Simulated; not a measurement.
All-electron atom: the aluminium ion Al4+ in [He] 2s2 2p5. Method: scalar-relativistic Kohn-Sham, LDA (Slater exchange, Perdew-Wang correlation), spin-polarised, spherical densities, point nucleus; open shells are filled with parallel spins first; computed with a radial shooting solver on a logarithmic mesh with Libxc functionals.

Normalised radial functions P(r) = r R(r), r in bohr:

r           2s up  2s down   2p up
0.004858   0.1130   0.1123  0.0017
0.006127   0.1400   0.1391  0.0027
0.007726   0.1727   0.1716  0.0043
0.009744   0.2118   0.2104  0.0067
0.01229    0.2579   0.2562  0.0104
0.0155     0.3111   0.3090  0.0161
0.0197     0.3731   0.3705  0.0253
0.02484    0.4377   0.4347  0.0388
0.03133    0.5031   0.4997  0.0592
0.03951    0.5631   0.5592  0.0892
0.04983    0.6075   0.6033  0.1329
0.06284    0.6228   0.6184  0.1949
0.07925    0.5915   0.5873  0.2804
0.09995    0.4946   0.4910  0.3939
0.126      0.3159   0.3133  0.5378
0.159      0.0488   0.0478  0.7089
0.2005    -0.2945  -0.2932  0.8960
0.2528    -0.6750  -0.6713  1.0763
0.3214    -1.0374  -1.0316  1.2205
0.4053    -1.2748  -1.2687  1.2805
0.5111    -1.3351  -1.3309  1.2334
0.6446    -1.2013  -1.2011  1.0746
0.8129    -0.9205  -0.9244  0.8307
1.025     -0.5875  -0.5937  0.5552
1.293     -0.3016  -0.3075  0.3096
1.63      -0.1187  -0.1224  0.1376
2.056     -0.0336  -0.0352  0.0460
2.593     -0.0063  -0.0067  0.0108
3.27      -0.0007  -0.0008  0.0016
4.124     0.0000  0.0000  0.0001
5.201     0.0000  0.0000  0.0000

2s up: eigenvalue -176.90 eV, 1 radial node at r = 0.165 bohr, <r> = 0.604 bohr, 90 % of the charge inside 0.948 bohr. 2s down: eigenvalue -174.09 eV, 1 radial node at r = 0.165 bohr, <r> = 0.608 bohr, 90 % of the charge inside 0.954 bohr. 2p up: eigenvalue -140.16 eV, 0 radial nodes, <r> = 0.564 bohr, 90 % of the charge inside 0.941 bohr.

The run behind this took 0.11 s of wall time on one thread (processor not recorded).
